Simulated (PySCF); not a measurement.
# Correlation energy of Np⁺ (neptunium, charge +1)

[Rn] 5f3 6d1 7s2, one real determinant (an excited configuration). All numbers are calculated (PySCF 2.14, scalar relativity by spin-free X2C-1e, in cc-pVDZ-X2C). Frozen: [Kr] 4d10 4f14; 32 electrons correlated.

MP2 pair energies summed by pair of shells (mhartree):

```
 pair   energy  share (%)
5d-5d  -162.01       20.8
5d-6p  -115.15       14.8
6p-6p   -92.90       11.9
5f-6p   -72.42        9.3
5d-5f   -64.50        8.3
6p-7s   -38.95        5.0
5d-6s   -28.00        3.6
5p-5d   -27.07        3.5
6s-6p   -25.96        3.3
6p-6d   -22.42        2.9
7s-7s   -18.07        2.3
5f-7s   -10.72        1.4
5d-7s   -10.52        1.4
5f-6s   -10.44        1.3
5p-5p    -9.87        1.3
5f-5f    -9.84        1.3
6d-7s    -9.73        1.3
5f-6d    -7.61        1.0
5p-6p    -6.93        0.9
5d-6d    -6.89        0.9
5p-5f    -5.92        0.8
5s-5d    -4.49        0.6
5p-6s    -4.29        0.6
6s-6s    -4.11        0.5
5s-5p    -2.24        0.3
6s-6d    -2.20        0.3
6s-7s    -1.89        0.2
5s-6p    -0.71        0.1
5s-5f    -0.64        0.1
5s-5s    -0.58        0.1
```

Total MP2 correlation energy: -778.22 mhartree.

Same-spin part -290.99 and opposite-spin part -487.23 mhartree; SCS-MP2 scales them by 1/3 and 6/5 to -681.67 mhartree.

The reference is one real determinant that mixes LS terms of this configuration.

This basis was not built for core-valence correlation, so the inner-shell part is incomplete.
